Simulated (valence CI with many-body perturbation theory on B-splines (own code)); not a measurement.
**Bk55+: one-electron terms**

Method: configuration interaction combined with many-body perturbation theory (CI+MBPT): six valence electrons over a frozen Dirac-Fock core [Kr], a basis of 7 s, 7 p, 8 d, 6 f, 4 g, 1 h functions for each j, with the one-electron correlation potential Σ1, the two-electron term Σ2, the three-electron term Σ3, Breit, model QED; selected CI, second order for the rest, scaled by the run's own slope (own B-spline code, finite nucleus).

The last digits are not significant, and no measured levels were compared; by estimate large intervals hold to a few tenths of a per cent, small ones and those within an open d or f shell to about a per cent. Among the levels kept, up to 670 cm⁻¹ of a level comes from second order outside the variational space, and about a tenth of that is noise between levels of different J, which matters for small intervals. The list stops below the first excitations out of the core. Only levels of the ground parity were solved; by the run's estimate the other parity begins above the list, which can be wrong where configurations are misplaced.

These are the spectroscopic orbitals of the CI (the correlating ones are not listed), shaped by the core and the other valence electrons. h is the expectation value of the core's Dirac-Fock operator, without the valence repulsion; Σ1 is computed up to l = 3 at one energy for each symmetry, that of its lowest orbital but kept below the first core excitation, so for empty shells it is not the orbital's own correlation shift; Breit and QED include the response of the core, and the two lowest orbitals of each symmetry also the frequency dependence of Breit exchange, which makes a step in that column.

| Orbital | h (hartree) | Σ1 (cm⁻¹) | Breit (cm⁻¹) | QED (cm⁻¹) | ⟨r⟩ (bohr) |
| --- | --- | --- | --- | --- | --- |
| 5s1/2 | -100.42 | -12722 | 16836 | 12554 | 0.4770 |
| 6s1/2 | -65.912 | -5144 | 8972 | 6830 | 0.7268 |
| 7s1/2 | -46.61 | -2703 | 5220 | 4070 | 1.032 |
| 5p1/2 | -97.324 | -13213 | 25606 | 1687 | 0.4777 |
| 6p1/2 | -64.217 | -5496 | 13970 | 941 | 0.7316 |
| 7p1/2 | -45.585 | -2929 | 8152 | 568 | 1.041 |
| 5p3/2 | -90.661 | -10375 | 12665 | 2219 | 0.5159 |
| 6p3/2 | -60.628 | -4581 | 7133 | 1263 | 0.7768 |
| 7p3/2 | -43.427 | -2506 | 4932 | 772 | 1.094 |
| 4d3/2 | -142.46 | -25431 | 26930 | -1870 | 0.2854 |
| 5d3/2 | -86.085 | -12381 | 12000 | -662 | 0.5068 |
| 6d3/2 | -58.101 | -5736 | 6520 | -342 | 0.7797 |
| 4d5/2 | -139.48 | -23734 | 16936 | -465 | 0.2931 |
| 5d5/2 | -84.722 | -12034 | 7711 | -56.6 | 0.5159 |
| 6d5/2 | -57.35 | -5534 | 4243 | -15.8 | 0.7907 |
| 4f5/2 | -128.65 | -50152 | 10063 | -1969 | 0.2639 |
| 5f5/2 | -79.959 | -12072 | 4486 | -742 | 0.4980 |
| 4f7/2 | -127.73 | -41402 | 3757 | -1337 | 0.2672 |
| 5f7/2 | -79.524 | -11373 | 1804 | -463 | 0.5015 |
| 5g7/2 | -75.914 |  | 120 | -362 | 0.4613 |
| 5g9/2 | -75.743 |  | -608 | -240 | 0.4631 |

Among the shells of the start configuration 4d6, Σ1 is largest in size for 4d3/2, where it is 0.081 % of h.

Lowest root of each symmetry, sizes in configuration state functions:

| J | Parity | Roots | Reference | Variational | Second order | Change by selected CI (cm⁻¹) | Change by second order (cm⁻¹) |
| --- | --- | --- | --- | --- | --- | --- | --- |
| 0 | even | 4 | 76 | 24834 | 382566 | -17600 | -33 |
| 1 | even | 4 | 168 | 33070 | 1383238 | -14930 | -107 |
| 2 | even | 8 | 273 | 33305 | 1958895 | -15429 | -450 |
| 3 | even | 6 | 300 | 31518 | 2585261 | -14126 | -433 |
| 4 | even | 7 | 321 | 32396 | 2541369 | -14471 | -583 |
| 5 | even | 2 | 272 | 29698 | 1895307 | -15143 | -393 |
| 6 | even | 2 | 232 | 30615 | 1655317 | -15131 | -219 |

Cost: the calculation behind this took 19 min on one thread of Intel Xeon at 2.3 GHz. The host was shared, so the time is rough.
